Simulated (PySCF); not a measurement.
**Radial density of At⁺ (astatine, charge +1)**

MN15, [Xe] 4f14 5d10 6s1 6p5, 6s spin antiparallel (an excited configuration). All numbers are calculated (PySCF 2.14, scalar relativity by spin-free X2C-1e, in aug-cc-pwCVTZ-DK3).

| r (bohr) | 4πr²ρ (e/bohr) | 4πr²(ρα − ρβ) |
| --- | --- | --- |
| 0.0145 | 111.5 | 0.0038 |
| 0.0244 | 112.1 | 0.0070 |
| 0.0411 | 159.3 | -0.0137 |
| 0.0691 | 135.8 | 0.0011 |
| 0.116 | 148.6 | -0.0199 |
| 0.196 | 103.4 | -0.0024 |
| 0.329 | 105.4 | -0.0150 |
| 0.553 | 44.86 | -0.0995 |
| 0.931 | 24.89 | 0.0405 |
| 1.57 | 7.314 | -0.4296 |
| 2.63 | 2.512 | 0.1922 |
| 4.43 | 0.2171 | 0.0437 |
| 7.45 | 0.0009881 | 0.0004 |

Densities and radii are taken from the X2C orbitals without a picture-change correction, which distorts them close to the nucleus.

Spin-orbit coupling, absent here, splits the open shell strongly. With the s spin flipped the determinant is a mixture of two multiplicities, not a spectroscopic state.
